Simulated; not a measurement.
Consider the substitution at a C–N bond: `C[NH][Ga]([CH3])[CH3]` + `C[O][Ge]([NH2])([O]C)[O]C` → `C[NH][Ge]([O]C)([O]C)[O]C` + `[CH3][Ga]([CH3])[NH2]`.

Isolated molecules relaxed with PBE0-D4/def2-TZVP; ΔE leaves out vibrations. CCSD(T)/CBS is the MP2 limit (def2-TZVPP, def2-QZVPP) plus CCSD(T) − MP2 in def2-TZVPP, frozen cores. Functionals use def2-TZVPP. B3LYP here is the variant with VWN-RPA as its local correlation; programs differ in this. For Ga, Ge outer-core shells are correlated without core-valence functions, which leaves a few kJ/mol of doubt a bond. Scalar relativity is left out up to krypton. Each species was taken in one conformer, which may not be the lowest.

`C[NH][Ga]([CH3])[CH3]`:

Z-matrix (Å, degrees):
```
C
N 1 1.442
H 1 1.093 2 109.9
H 1 1.098 2 112.7 3 119.2
H 1 1.098 2 112.7 3 -119.1
Ga 2 1.827 1 127.8 3 -0.0
H 2 1.008 1 112.9 3 180.0
C 6 1.968 2 116.1 1 0.0
C 6 1.966 2 116.6 1 -180.0
H 8 1.093 6 110.6 2 59.8
H 8 1.091 6 111.7 2 -179.7
H 8 1.093 6 110.7 2 -59.1
H 9 1.093 6 110.6 2 -121.5
H 9 1.091 6 111.8 2 -0.7
H 9 1.093 6 110.6 2 120.0
```

`C[O][Ge]([NH2])([O]C)[O]C`:

Cartesian coordinates in Å:
```
C -2.250 -0.471 0.207
O -1.202 -0.259 -0.715
Ge 0.424 0.058 -0.105
N 1.432 0.090 -1.607
O 0.462 1.501 0.906
C 0.035 2.724 0.351
O 0.956 -1.164 1.035
C 1.159 -2.483 0.573
H -2.051 -1.324 0.865
H -2.427 0.410 0.835
H -3.159 -0.677 -0.362
H 0.919 0.293 -2.451
H 2.282 0.631 -1.567
H 0.182 3.501 1.105
H -1.027 2.705 0.078
H 0.611 3.000 -0.541
H 1.668 -3.036 1.366
H 1.779 -2.513 -0.329
H 0.209 -2.986 0.356
```

`C[NH][Ge]([O]C)([O]C)[O]C`:

Z-matrix (Å, degrees):
```
C
N 1 1.450
H 1 1.090 2 109.3
H 1 1.094 2 110.4 3 -118.0
H 1 1.097 2 113.6 3 120.4
Ge 2 1.802 1 123.3 3 -31.6
H 2 1.008 1 114.1 3 179.4
O 6 1.764 2 117.3 1 -94.4
O 6 1.756 2 112.0 1 149.7
O 6 1.766 2 103.9 1 27.7
C 8 1.409 6 118.1 2 52.4
C 9 1.412 6 118.6 2 -56.4
C 10 1.412 6 118.8 2 -179.2
H 11 1.092 8 107.8 6 -177.9
H 11 1.097 8 112.1 6 -58.9
H 11 1.097 8 112.2 6 63.0
H 12 1.096 9 111.7 6 -70.6
H 12 1.096 9 112.1 6 51.2
H 12 1.092 9 107.7 6 170.5
H 13 1.096 10 111.8 6 -65.4
H 13 1.092 10 107.8 6 175.5
H 13 1.096 10 112.0 6 56.2
```

`[CH3][Ga]([CH3])[NH2]`:

Cartesian coordinates in Å:
```
C -1.321 0.926 -1.020
Ga 0.084 -0.077 -0.077
C 0.402 -0.079 1.864
N 1.196 -1.101 -1.098
H -1.279 0.764 -2.098
H -2.310 0.626 -0.666
H -1.222 1.997 -0.829
H -0.488 -0.419 2.399
H 1.235 -0.728 2.136
H 0.623 0.931 2.217
H 1.132 -1.181 -2.099
H 1.948 -1.659 -0.731
```

```csv
level,ΔE (kJ/mol),difference from CCSD(T)/CBS
r2SCAN-D4,2.4,1.5
PBE0-D4,1.4,0.5
ωB97M-V,0.0,-0.9
B2PLYP,1.8,0.9
PBE,4.0,3.1
r2SCAN,3.1,2.2
PBE0,2.7,1.8
B3LYP,2.6,1.7
MP2/def2-TZVPP,0.6,-0.3
SCS-MP2/def2-TZVPP,0.7,-0.2
CCSD/def2-TZVPP,0.6,-0.3
HF/def2-QZVPP,-0.1,-1.0
MP2/def2-QZVPP,0.6,-0.3
SCS-MP2/def2-QZVPP,0.7,-0.2
HF/CBS(def2),-0.1,-1.0
MP2/CBS(def2),0.7,-0.2
CCSD(T)/CBS,0.9,0
```

Largest T1 diagnostic among the species: 0.012.

CCSD(T)/CBS has its own doubt, a few kJ/mol and more with outer-core shells, so smaller differences from it don't rank the levels.

Wall-clock times of runs on species here (12 to 22 atoms): PBE0-D4/def2-TZVPP single point (4 runs), 2.6 to 7.5 s each on 2 to 6 threads, plus one NVIDIA H100 GPU for 3 of the runs; r2SCAN-D4/def2-TZVPP single point (4 runs), 4.4 to 11 s each on 2 to 6 threads, plus one NVIDIA H100 GPU for 3 of the runs; wB97M-V/def2-TZVPP single point (4 runs), 5.5 to 13 s each on 2 to 6 threads, plus one NVIDIA H100 GPU for 3 of the runs; MP2/def2-QZVPP single point (4 runs), 8.5 to 38 s each on 2 to 6 threads, plus one NVIDIA H100 GPU for 3 of the runs; PBE0-D4/def2-TZVP relaxation (4 runs), 31 to 69 s each on 2 to 6 threads, plus one NVIDIA H100 GPU for 3 of the runs; PBE0-D4/def2-TZVP vibrational analysis (2 runs), 93 s to 3 min each on 2 to 4 threads, plus one NVIDIA H100 GPU for one of the runs. The processor was AMD EPYC 7R13 (where recorded). Some hosts and some GPUs were shared with other jobs. The program was a development build.
